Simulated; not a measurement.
Calculated with an electronic-structure code (gas phase, PBE0-D4/def2-TZVP geometries, no zero-point term in ΔE). CBS: MP2 limit from def2 TZ/QZ plus the TZ coupled-cluster correction, frozen cores. DFT in def2-TZVPP. B3LYP here is the variant with VWN-RPA as its local correlation; programs differ in this. One conformer a species, not always the lowest.

Consider the ligand exchange at the Si–O bond: `CCO[SiH2]N` + `N[SiH](O)Cl` → `N[SiH2]O[SiH](N)Cl` + ethanol.

| level | ΔE (kcal/mol) |
| --- | --- |
| PBE-D4 | -3.5 |
| B3LYP-D4 | -4.4 |
| PBE | -2.5 |
| HF/CBS(def2) | -4.1 |

Problem. What does CCSD(T)/CBS give? (Best estimate.)

Solution. The program gave: -3.8 kcal/mol. The listed levels differ from it by 0.3, -0.6, 1.3, -0.3 kcal/mol.

Largest T1 diagnostic among the species: 0.011.

The D4 term adds −1.7 kcal/mol with B3LYP and −1.0 kcal/mol with PBE0; it sums over pairs of atoms, weighted by their polarisabilities, and B3LYP, whose exchange is more repulsive, gets the larger term.

CCSD(T)/CBS has its own doubt, a few kJ/mol and more with outer-core shells, so smaller differences from it don't rank the levels.

Wall-clock times of runs on species here: PBE0-D4/def2-TZVP vibrational analysis (2 runs), 63 s to 2.2 min each. They ran on 2 threads (processor not recorded). Development build of the program.
